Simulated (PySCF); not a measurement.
Compound: (Me)2Zr(OSiH2)2O, C2H10O3Si2Zr (singlet state).
Cartesian coordinates in Å at the PBE0-D3(BJ)/def2-SVP level; atoms count from 1:
```
atom  x, y, z in Å
Zr1   -0.3398    0.6815   -0.0197
C2    -0.6623    1.8251   -1.9007
C3    -1.1392    1.8461    1.7008
O4     1.5353    0.2092    0.2248
Si5    2.3350   -1.2526    0.2818
O6     1.1998   -2.4580    0.1373
Si7   -0.4416   -2.6318   -0.0531
O8    -1.1091   -1.1066   -0.1220
H9    -1.7356    1.8595   -2.1663
H10   -0.3249    2.8715   -1.7723
H11   -0.1235    1.4133   -2.7722
H12   -0.5545    2.7739    1.8480
H13   -1.1298    1.2986    2.6594
H14   -2.1854    2.1497    1.5054
H15    3.2868   -1.3460   -0.8568
H16    3.0290   -1.3959    1.5887
H17   -0.9889   -3.3653    1.1188
H18   -0.7077   -3.3553   -1.3241
```

Method used: PBE0-D3(BJ)/def2-SVP geometry optimisation, gas phase, def2 core potentials past Kr (PySCF 2.14.0).

**Question.** Which atoms are bound to Zr1, and at what distances?

**Answer.** 4 atoms: O4 1.949 Å, O8 1.949 Å, C2 2.225 Å, C3 2.226 Å. The nearest atom not counted as bound is H10, at 2.81 Å (others tie with it).

**Question.** List the angles at Zr1.

**Answer.** 
```
    angle  degrees  distance of the outer atoms (Å)
C3–Zr1–O8    112.3                             3.47
C3–Zr1–O4    112.0                             3.47
C2–Zr1–O4    111.7                             3.46
C2–Zr1–O8    111.7                             3.46
C2–Zr1–C3    109.4                             3.63
O4–Zr1–O8     99.4                             2.97
```

**Question.** What is the shape at Zr1?

**Answer.** Distorted tetrahedral: angles from 99.4° to 112.3°; τ4 = (360° − α − β)/141° = 0.96 with α and β the two widest (0 for a square, 1 for a tetrahedron).

**Question.** What are the other bond lengths?

**Answer.** C2–H9 and 5 like bonds 1.106 Å; O4–Si5, Si7–O8 1.667 Å; Si5–O6, O6–Si7 1.662 Å; Si5–H15 and 3 like bonds 1.487 Å.

**Question.** Give some angles away from the centre.

**Answer.** Zr1–O4–Si5 132.7°, O4–Si5–O6 107.8°, Si5–O6–Si7 139.5°.

**Question.** What are the rotational constants (commonest isotopes, rigid rotor)?

**Answer.** A = 1467, B = 719.0, C = 617.0 MHz: an asymmetric top.

Point group: near C2, missed by 0.10 Å at most; the miss may be what the optimiser left on a soft mode. Charge 0, singlet. No frequency check.

The run took 20 min on an AMD EPYC 7571 with one thread, shared host with 64 logical CPUs at a one-minute load of 20, and the process peaked at 0.85 GiB of memory. This is the geometry optimisation.
